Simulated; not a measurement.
Reactions of `CC[Si](O)(O)OC`.

Calculated with an electronic-structure code (gas phase, PBE0-D4/def2-TZVP geometries, no zero-point term in ΔE). CCSD(T)/CBS adds triple-zeta CCSD(T) − MP2 to the extrapolated MP2 energy (def2 sets, frozen cores). This one scheme is used for every species. Functionals use def2-TZVPP. For Ga, Se outer-core shells are correlated without core-valence functions, which leaves a few kJ/mol of doubt a bond. Scalar relativity is left out up to krypton. One conformer a species, not always the lowest.

| reaction | CCSD(T)/CBS(def2) (eV) |
| --- | --- |
| `CC[Si](O)(O)OC` + hydrogen peroxide → `CO[Si](O)(O)O` + ethanol | -3.85 |
| `CC[Si](O)(O)OC` + `N[SiH2]F` → `CC[SiH](O)O` + `CO[SiH](N)F` | 0.06 |
| `CC[Si](O)(O)OC` + `NBS` → `CO[Si](N)(O)O` + `CCBS` | ? |
| `CC[Si](O)(O)OC` + `[F][GaH][SH]` → `C[CH2][Ga]([F])[SH]` + `CO[SiH](O)O` | 0.06 |
| `CC[Si](O)(O)OC` + `B[SeH]` → `CCB[SeH]` + `CO[SiH](O)O` | 0.02 |

Task: Fill in the missing values. (An estimate is asked.)

Result: Computed: `CC[Si](O)(O)OC` + `NBS` → `CO[Si](N)(O)O` + `CCBS`: +0.42 eV.

Largest T1 diagnostic: 0.014, for `[F][GaH][SH]`.

Wall times of runs on species here: PBE0-D4/def2-TZVP vibrational analysis (12 runs), 4 s to 4.3 min each. They ran on 2 to 4 threads of Arm Neoverse V1 or Arm Neoverse V2 (where recorded). Some shared hosts; development build.
